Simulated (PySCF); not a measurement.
Isomers of C4H12N2OSi, mass 132.072 u with the commonest isotopes. Method used: PBE0/pcSseg-1 in PySCF (dipole) on a GFN2-xTB geometry, gas phase. One conformer each, none proved a minimum here; rigid rotors.

Question: Order these by out-of-plane moment Σ m c² = (Ia + Ib − Ic)/2, smallest first.
A. `[CH3:1][C:2](=[O:3])[NH:4][SiH2:5][N:6]([CH3:7])[CH3:8]` with C1–C2–N4–Si5 -179°, C2–N4–Si5–N6 177°, N4–Si5–N6–C7 52°
B. `[CH3:1][CH2:2][C:3](=[O:4])[Si@H:5]([NH2:6])[NH:7][CH3:8]` with C1–C2–C3–O4 -132°, C2–C3–Si5–N6 -77°, C3–Si5–N6–H 72° and -68°, C3–Si5–N7–C8 -174°
C. `[NH2:1][C@@H:2]1[CH2:3][CH2:4][N:5]([SiH2:6][OH:7])[CH2:8]1` with H–N1–C2–C3 175° and -66°, C4–N5–Si6–O7 -176°, N5–Si6–O7–H 51°, N1–C2–C3–C4 -113°, C2–C3–C4–N5 -28°, C3–C4–N5–Si6 -101°, C4–N5–C8–C2 -39°

Answer: A (18.22 u·Å²), B (29.17 u·Å²), C (32.13 u·Å²).

Question: Order these by rotational constant C, smallest first.
A. `[NH2:1][SiH:2]([NH2:3])[C@@H:4]1[CH2:5][CH2:6][CH2:7][O:8]1` with H–N1–Si2–N3 -158° and 67°, N1–Si2–N3–H 173° and -50°, N1–Si2–C4–C5 180°, Si2–C4–C5–C6 -149°, C4–C5–C6–C7 11°, C5–C6–C7–O8 13°, C6–C7–O8–C4 -34°
B. `[NH2:1][C@@H:2]1[CH2:3][CH2:4][N:5]([SiH2:6][OH:7])[CH2:8]1` with H–N1–C2–C3 175° and -66°, C4–N5–Si6–O7 -176°, N5–Si6–O7–H 51°, N1–C2–C3–C4 -113°, C2–C3–C4–N5 -28°, C3–C4–N5–Si6 -101°, C4–N5–C8–C2 -39°
C. `[CH3:1][CH2:2][C:3](=[O:4])[Si@H:5]([NH2:6])[NH:7][CH3:8]` with C1–C2–C3–O4 -132°, C2–C3–Si5–N6 -77°, C3–Si5–N6–H 72° and -68°, C3–Si5–N7–C8 -174°
D. `[CH3:1][C:2](=[O:3])[NH:4][SiH2:5][N:6]([CH3:7])[CH3:8]` with C1–C2–N4–Si5 -179°, C2–N4–Si5–N6 177°, N4–Si5–N6–C7 52°

Answer: D (738.5 MHz), C (841.5 MHz), A (867.2 MHz), B (892.8 MHz).

Question: Order these by radius of gyration √(Σ m r²/M), largest first.
A. `[CH3:1][CH2:2][C:3](=[O:4])[Si@H:5]([NH2:6])[NH:7][CH3:8]` with C1–C2–C3–O4 -132°, C2–C3–Si5–N6 -77°, C3–Si5–N6–H 72° and -68°, C3–Si5–N7–C8 -174°
B. `[CH3:1][C:2](=[O:3])[NH:4][SiH2:5][N:6]([CH3:7])[CH3:8]` with C1–C2–N4–Si5 -179°, C2–N4–Si5–N6 177°, N4–Si5–N6–C7 52°
C. `[NH2:1][C@@H:2]1[CH2:3][CH2:4][N:5]([SiH2:6][OH:7])[CH2:8]1` with H–N1–C2–C3 175° and -66°, C4–N5–Si6–O7 -176°, N5–Si6–O7–H 51°, N1–C2–C3–C4 -113°, C2–C3–C4–N5 -28°, C3–C4–N5–Si6 -101°, C4–N5–C8–C2 -39°

Answer: B (2.306 Å), A (2.184 Å), C (2.128 Å).

```csv
SMILES,point group,Ia (u·Å²),Ib (u·Å²),Ic (u·Å²),κ,μa (D),μb (D),μc (D)
N[C@@H]1CCN([SiH2]O)C1,C1,141.57,488.74,566.06,-0.89,1.40,0.43,0.09
CC(=O)N[SiH2]N(C)C,C1,122.07,598.66,684.30,-0.94,1.54,3.50,0.66
CCC(=O)[Si@H](N)NC,C1,183.15,475.76,600.57,-0.77,0.48,2.00,0.39
N[SiH](N)[C@@H]1CCCO1,C1,149.01,470.73,582.74,-0.84,0.19,1.12,0.50
```

Time and hardware: 4 timed runs behind this (PBE0/pcSseg-1 NMR shielding; inputs of 20 atoms) took 19 to 51 s of wall time each, on one thread of various AMD EPYC and Arm Neoverse processors. The hosts were shared with other jobs.
